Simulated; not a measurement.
Reactions of `F[Si](F)(S)Cl`.

Program: an electronic-structure code. Geometries: PBE0-D4/def2-TZVP. ΔE: electronic, gas phase. CCSD(T)/CBS is the MP2 limit (def2-TZVPP, def2-QZVPP) plus CCSD(T) − MP2 in def2-TZVPP, frozen cores. This one scheme is used for every species, atoms too. Functionals use def2-TZVPP. B3LYP here is the variant with VWN-RPA as its local correlation; programs differ in this. Open shells (•) are unrestricted, without spin–orbit coupling. Spin–orbit coupling would lower the free atoms: a little for Cl. Elements past krypton have def2 core potentials. For Br, Ge, I, Mg outer-core shells are correlated without core-valence functions, so the limit isn't a true one: a few kJ/mol of doubt a bond, and 10 to 20 or more in all where bonds break to atoms. Scalar relativity is left out up to krypton. Each species was taken in one conformer, which may not be the lowest.

| reaction | B3LYP-D4 (kJ/mol) | ωB97X-V (kJ/mol) | B2PLYP (kJ/mol) | ωB97M-V (kJ/mol) |
| --- | --- | --- | --- | --- |
| `F[Si](F)(S)Cl` + dichlorosilane → `F[Si](F)(Cl)[SiH](Cl)Cl` + H₂S | 62 | 69 | 74 | 75 |
| `F[Si](F)(S)Cl` + HBr → `F[Si](F)(Cl)Br` + H₂S | -27 | -28 | -28 | -28 |
| `F[Si](F)(S)Cl` + `OC[SiH2]F` → `F[Si](F)(F)S` + `OC[SiH2]Cl` | -18 | -19 | -19 | -19 |
| `F[Si](F)(S)Cl` + HCl → `F[Si](F)(Cl)Cl` + H₂S | -36 | -37 | -38 | -38 |
| `F[Si](F)(S)Cl` + `FCI` → `F[Si](F)(Cl)I` + `FCS` | -20 | -24 | -20 | -23 |
| `F[Si](F)(S)Cl` + Cl• → `F[Si](F)([S])Cl`• + HCl | -50 | -47 | -48 | -49 |
| `F[Si](F)(S)Cl` + `[CH3]`• → `F[Si](F)([S])Cl`• + CH₄ | -76 | -75 | -75 | -72 |
| `F[Si](F)(S)Cl` + `C[O][GeH]([OH])[O]C` → `CO[Si](F)(S)Cl` + `C[O][GeH]([OH])[F]` | -6 | -6 | -4 | -5 |
| `F[Si](F)(S)Cl` + `Cl[SiH2]N[Si](Cl)(Cl)Cl` → `F[Si](F)(Cl)N[SiH2]Cl` + `S[Si](Cl)(Cl)Cl` | -4 | -4 | -6 | -4 |
| `F[Si](F)(S)Cl` + `C[O][Mg][O][SiH3]` → `F[Si](F)(Cl)O[SiH3]` + `C[O][Mg][SH]` | -57 | -55 | -56 | -56 |

(1) Give the CCSD(T)/CBS values in the same order. (An estimate is asked.)

Largest T1 diagnostic: 0.012, for `F[Si](F)([S])Cl`•.

Results:

(1) Computed: 72, -30, -21, -36, -21, -48, -70, -1, -5, -52 kJ/mol.

Wall-clock times of runs on species here (2 to 14 atoms): PBE0-D4/def2-TZVPP single point (26 runs), 0.2 to 11 s each on 2 to 4 threads, plus one NVIDIA H100 GPU for 5 of the runs; PBE0-D4/def2-TZVP vibrational analysis (21 runs), 1.5 s to 3.3 min each on 2 to 4 threads, plus one NVIDIA H100 GPU for 2 of the runs. They ran on various AMD EPYC, Arm Neoverse and Intel Xeon processors (where recorded). Some hosts and some GPUs were shared with other jobs. The program was a development build.
